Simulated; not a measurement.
Computed with an electronic-structure code on PBE0-D4/def2-TZVP structures; ΔE is electronic, products minus reactants. CCSD(T)/CBS adds triple-zeta CCSD(T) − MP2 to the extrapolated MP2 energy (def2 sets, frozen cores). DFT in def2-TZVPP. B3LYP here is the variant with VWN-RPA as its local correlation; programs differ in this. def2 core potentials past Kr. For Ti, Y outer-core shells are correlated without core-valence functions, which leaves a few kJ/mol of doubt a bond. Scalar relativity is left out up to krypton. One conformer a species, not always the lowest.

`[CH3][Y]([CH3])[OH]` + `[OH][Ti]([OH])([F])[F]` → `[CH3][Y]([OH])[F]` + `[CH3][Ti]([OH])([OH])[F]`  (redistribution)

`[CH3][Y]([CH3])[OH]`:

Cartesian coordinates in Å:
```
C -1.781 0.445 -0.897
Y -0.010 -0.854 -0.037
C 1.999 0.383 -0.047
O -0.404 -1.818 1.675
H -2.782 0.006 -0.803
H -1.818 1.406 -0.364
H -1.645 0.701 -1.958
H 2.043 1.055 0.822
H 2.078 1.028 -0.933
H 2.920 -0.215 -0.007
H -0.601 -2.136 2.550
```

`[OH][Ti]([OH])([F])[F]`:

```xyz
7

O     0.022   -1.562   -0.504
Ti   -0.064    0.182   -0.166
O     0.376    0.425    1.540
F     1.021    1.077   -1.224
F    -1.679    0.801   -0.488
H    -0.133   -2.109   -1.275
H     0.456    1.187    2.116
```

`[CH3][Y]([OH])[F]`:

Z-matrix (Å, degrees):
```
C
Y 1 2.365
H 1 1.099 2 111.0
H 1 1.098 2 113.4 3 118.5
H 1 1.098 2 113.7 3 -119.3
O 2 2.010 1 114.8 3 -65.8
F 2 2.005 1 115.8 3 87.6
H 6 0.953 2 170.0 1 130.8
```

`[CH3][Ti]([OH])([OH])[F]`:

Cartesian coordinates in Å:
```
C 1.350 0.362 0.456
Ti -0.653 0.069 0.082
O -0.996 0.980 -1.416
O -0.848 -1.688 -0.113
F -1.505 0.730 1.481
H 1.540 1.434 0.560
H 1.626 -0.150 1.383
H 1.948 -0.035 -0.369
H -1.205 0.766 -2.325
H -1.257 -2.467 0.261
```

Question: Is it downhill or uphill in electronic energy at CCSD(T)/CBS, and by how much? (An estimate is asked.)

Answer: Computed: Downhill: ΔE = -77.8 kJ/mol.

Question: What do these levels give: B3LYP-D4, CAM-B3LYP-D4, B2PLYP, PBE, r2SCAN, r2SCAN0, BHLYP, CAM-B3LYP, LC-ωPBE, MP2/def2-SVP, MP2/def2-TZVPP, HF/def2-QZVPP? (Estimate.)

Answer: The calculation gave: B3LYP-D4 -68.2, CAM-B3LYP-D4 -70.4, B2PLYP -65.1, PBE -56.9, r2SCAN -58.5, r2SCAN0 -64.0, BHLYP -71.3, CAM-B3LYP -69.1, LC-ωPBE -68.8, MP2/def2-SVP -67.9, MP2/def2-TZVPP -66.6, HF/def2-QZVPP -71.5 kJ/mol.

Question: What do rigid-rotor, harmonic-oscillator terms from PBE0-D4/def2-TZVP frequencies (298.15 K, 1 bar) make of the CCSD(T)/CBS value? (Estimate.)

Answer: Computed: ΔZPE = +4.2 kJ/mol, ΔH = -75.2 kJ/mol, ΔS = -21 J/(mol·K), ΔG = -69.1 kJ/mol. Modes under 50 cm⁻¹ make the entropy rough.

Largest T1 diagnostic among the species: 0.023, so the coupled-cluster value is less sure than usual.

From PBE to PBE0 (25 % exact exchange), in def2-TZVPP and without D4, ΔE moves by −5.9 kJ/mol. Leaving LDA and LC-ωPBE aside and taking each functional with its dispersion term where it has one, the values, not all of them listed here, spread over 14.8 kJ/mol, from BHLYP-D4 to PBE-D4.

Wall-clock times of runs on species here (7 to 11 atoms): LC-wPBE/def2-TZVPP single point, 2.5 s on 4 threads; PBE0-D4/def2-TZVPP single point (4 runs), 2.6 to 3.6 s each on 2 to 4 threads; BHLYP-D4/def2-TZVPP single point (4 runs), 2.8 to 6.5 s each on 2 to 4 threads; CCSD(T)/def2-SVP single point (4 runs), 7 to 11 s each on 2 to 4 threads; PBE0-D4/def2-TZVP relaxation (4 runs), 16 to 42 s each on 2 to 4 threads, plus one NVIDIA H100 GPU for one of the runs; CCSD(T)/def2-TZVPP single point (4 runs), 8 s to 3.2 min each on 2 to 4 threads, plus one NVIDIA H100 GPU for one of the runs. They ran on AMD EPYC 7R13 or Arm Neoverse V1 (where recorded). Some hosts and some GPUs were shared, so the times are rough. The program was a development build.
